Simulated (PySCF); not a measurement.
A species of formula C6H6N2S has this rotational fingerprint, computed with PBE0/pcSseg-1 in PySCF (dipole) on a GFN2-xTB geometry, gas phase:

* Rotational constants: A = 2969, B = 954.7, C = 874.3 MHz
* Dipole components: |μa| = 2.96 D, |μb| = 2.62 D, |μc| = 0.42 D
* Inertial defect: -121.52 u·Å²
* κ: -0.92

Task: Which candidate fits, each taken in the one conformer that was computed?
A. `[CH:1]#[C:2][CH2:3][NH:4][c:5]1[cH:6][cH:7][n:8][s:9]1` with C2–C3–N4–C5 -73°, C3–N4–C5–C6 165°
B. `Nc1csc2cc[nH]c12`
C. `[CH2:1]=[CH:2]/[CH:3]=[CH:4]\[c:5]1[cH:6][n:7][s:8][n:9]1` with C1–C2–C3–C4 180°, C3–C4–C5–C6 180°

Result: A. It is C#CCNc1ccns1, a near-prolate asymmetric top, point group C1. The candidates at the same level (rigid rotor, commonest isotopes):

```tsv
SMILES	A (MHz)	B (MHz)	C (MHz)	μa (D)	μb (D)	μc (D)	Δ (u·Å²)	point group	rotor
C=C/C=C\c1cnsn1	3711	806.9	662.8	1.36	1.00	0.00	0.00	Cs	near-prolate asymmetric top
Nc1csc2cc[nH]c12	2110	1628	919.9	0.33	3.45	1.01	-0.62	–	asymmetric top
C#CCNc1ccns1	2969	954.7	874.3	2.96	2.62	0.42	-121.52	C1	near-prolate asymmetric top
```

`C=C/C=C\c1cnsn1` has A 25 % too high; `Nc1csc2cc[nH]c12` has B 70 % too high. No structure here is proved a minimum.

Run times: 3 timed runs behind this (PBE0/pcSseg-1 NMR shielding; inputs of 15 atoms) took 26 s to 2 min of wall time each, on one thread of various AMD EPYC, Arm Neoverse and Intel Xeon processors. The hosts were shared with other jobs.
